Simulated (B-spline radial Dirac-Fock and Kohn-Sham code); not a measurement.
X-ray form factors of mendelevium in several charge states

The computed values come from an atomic code on a B-spline grid: configuration-average Dirac-Fock orbitals.

Configurations: Md²³⁺ [Xe] 4f14 5d10; Md²⁵⁺ [Xe] 4f14 5d8; Md²⁶⁺ [Xe] 4f14 5d7; Md²⁷⁺ [Xe] 4f14 5d6; Md²⁸⁺ [Xe] 4f14 5d5; Md²⁹⁺ [Xe] 4f14 5d4. The first column is f₀ of Md²³⁺, the others are differences from it.

```
s (Å⁻¹)   Md²³⁺  Δ Md²⁵⁺  Δ Md²⁶⁺  Δ Md²⁷⁺  Δ Md²⁸⁺  Δ Md²⁹⁺
      0  78.000   -2.000   -3.000   -4.000   -5.000   -6.000
    0.1  77.140   -1.912   -2.870   -3.829   -4.790   -5.751
    0.2  74.668   -1.667   -2.508   -3.352   -4.201   -5.054
    0.3  70.886   -1.314   -1.983   -2.661   -3.347   -4.040
    0.4  66.218   -0.917   -1.393   -1.881   -2.379   -2.888
    0.5  61.122   -0.541   -0.831   -1.133   -1.448   -1.775
    0.7  51.186   -0.017   -0.039   -0.070   -0.110   -0.159
    0.9  43.020   +0.149   +0.222   +0.292   +0.361   +0.426
    1.1  36.870   +0.098   +0.151   +0.206   +0.264   +0.324
    1.4  30.121   -0.037   -0.053   -0.067   -0.080   -0.090
```
